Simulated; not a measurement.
Saddle point of CH₆FGeN, singlet (CH₆FGeN ([CH3][NH][GeH2][F]) → CH₅GeN ([CH3][N][GeH2]) + HF; bonds formed: F2–H5; bonds broken: Ge1–F2, N3–H5), PBE0-D4/def2-TZVP structure:

```
atom    x (Å)    y (Å)    z (Å)
 Ge1  -0.2634  -1.3196   0.4260
  F2   1.3854  -1.3754  -1.2538
  N3   0.4805   0.2281   0.2221
  C4  -0.2453   1.4641   0.0494
  H5   1.2354  -0.4299  -0.7270
  H6   0.4955  -2.5290   0.9512
  H7  -1.7963  -1.4997   0.3329
  H8   0.0606   2.1933   0.8078
  H9  -1.3367   1.3641   0.1179
 H10  -0.0158   1.9043  -0.9265
```

Energies are electronic, without zero-point energy. Barriers and step energies count from the start structure reached by relaxing down the imaginary mode; all methods use the PBE0-D4 structures, on which another method's saddle can fall below an end. Program: an electronic-structure code. Basis: def2-TZVPP, with def2-QZVPP for the basis limit. Cores are frozen in the correlated methods. Filled d shells of the heavier atoms are correlated. The def2 sets are not built for correlating such inner shells, so the correlated values are less sure here. B3LYP uses VWN-RPA correlation. Extrapolation: Hartree–Fock as exp(−7.88 √X), correlation as X^−2.97.

```json
{"method": "SPW92", "barrier (kJ/mol)": "?", "step energy (kJ/mol)": "214.6"}
{"method": "PBE-D4", "barrier (kJ/mol)": "242.5", "step energy (kJ/mol)": "208.9"}
{"method": "BLYP-D4", "barrier (kJ/mol)": "245.2", "step energy (kJ/mol)": "202.8"}
{"method": "r2SCAN-D4", "barrier (kJ/mol)": "270.9", "step energy (kJ/mol)": "234.7"}
{"method": "B97M-V", "barrier (kJ/mol)": "285.2", "step energy (kJ/mol)": "244.8"}
{"method": "PBE0-D4", "barrier (kJ/mol)": "276.0", "step energy (kJ/mol)": "236.4"}
{"method": "B3LYP-D4", "barrier (kJ/mol)": "?", "step energy (kJ/mol)": "226.8"}
{"method": "r2SCAN0-D4", "barrier (kJ/mol)": "292.3", "step energy (kJ/mol)": "251.6"}
{"method": "BHLYP-D4", "barrier (kJ/mol)": "309.8", "step energy (kJ/mol)": "259.6"}
{"method": "CAM-B3LYP-D4", "barrier (kJ/mol)": "287.5", "step energy (kJ/mol)": "245.4"}
{"method": "wB97X-V", "barrier (kJ/mol)": "295.4", "step energy (kJ/mol)": "257.4"}
{"method": "wB97M-V", "barrier (kJ/mol)": "286.7", "step energy (kJ/mol)": "249.1"}
{"method": "B2PLYP", "barrier (kJ/mol)": "279.0", "step energy (kJ/mol)": "229.3"}
{"method": "PBE-QIDH", "barrier (kJ/mol)": "?", "step energy (kJ/mol)": "248.6"}
{"method": "RPA on PBE", "barrier (kJ/mol)": "280.1", "step energy (kJ/mol)": "228.3"}
{"method": "HF", "barrier (kJ/mol)": "361.3", "step energy (kJ/mol)": "297.7"}
{"method": "MP2", "barrier (kJ/mol)": "283.7", "step energy (kJ/mol)": "229.5"}
{"method": "CCSD", "barrier (kJ/mol)": "303.4", "step energy (kJ/mol)": "246.6"}
{"method": "CCSD(T)", "barrier (kJ/mol)": "288.1", "step energy (kJ/mol)": "233.4"}
```

Q: Fill in the withheld barriers. (Judge from chemistry; the value comes from the calculation.)

A: By the calculation: SPW92 233.6; PBE-QIDH 294.3; B3LYP-D4 272.7 kJ/mol. Each is the energy of the saddle less that of the start structure, by the same method.

For comparison, the barrier by CCSD(T) at an estimated basis limit (MP2 extrapolated from triple and quadruple zeta, plus CCSD(T) − MP2 in triple zeta) is 284.6 kJ/mol.

No T1 diagnostic of these runs exceeds 0.020. The restricted Hartree–Fock reference is unstable towards an unrestricted one at one or more of these structures.

Labels in which every atom is bracketed show which atoms are joined, not bond orders.

For scale, one of the runs: CCSD(T)/def2-TZVPP, 225 basis functions, launched by `dft run in.yaml --threads 4 --pin off --events-out ev --progress --plain --max-ram 9574MiB`. The run took 2.7 min on 4 CPU threads of an Arm Neoverse V1 (shared host), with 3.9 GiB of host memory at its peak.
